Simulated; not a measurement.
Reaction (ligand exchange at the Si–C bond): `C=COC(=O)[SiH3]` + `N=CCl` → `[SiH3]/N=C/Cl` + `C=COC=O`

Program: an electronic-structure code. Geometries: PBE0-D4/def2-TZVP. ΔE: electronic, gas phase. CCSD(T)/CBS adds triple-zeta CCSD(T) − MP2 to the extrapolated MP2 energy (def2 sets, frozen cores). This one scheme is used for every species. Functionals use def2-TZVPP. Each species was taken in one conformer, which may not be the lowest.

```json
{"level": "B2PLYP", "ΔE (kcal/mol)": "-12.6"}
{"level": "PBE", "ΔE (kcal/mol)": "-9.9"}
{"level": "r2SCAN", "ΔE (kcal/mol)": "-11.6"}
{"level": "MP2/def2-TZVPP", "ΔE (kcal/mol)": "-13.4"}
```

Problem. What does CCSD(T)/CBS give? (An estimate is asked.)

Solution. Computed: -11.6 kcal/mol. The listed levels differ from it by -1.0, 1.7, 0.0, -1.8 kcal/mol.

Largest T1 diagnostic among the species: 0.016.

In def2-TZVPP, CCSD(T) changes the Hartree–Fock value by +3.1 kcal/mol (the triples alone add +0.4 kcal/mol) and MP2 changes it by +1.3 kcal/mol. From PBE to PBE0 (25 % exact exchange), in def2-TZVPP and without D4, ΔE moves by −1.2 kcal/mol.

CCSD(T)/CBS has its own doubt, a few kJ/mol and more with outer-core shells, so smaller differences from it don't rank the levels.

Wall times of runs on species here (5 to 12 atoms): PBE0-D4/def2-TZVPP single point (4 runs), 1.2 to 3.6 s each on 2 to 4 threads; PBE0-D4/def2-TZVP vibrational analysis (3 runs), 28 s to 2.3 min each on 2 threads. They ran on Arm Neoverse V1 or Arm Neoverse V2. The hosts were shared, so the times are rough. The program was a development build.
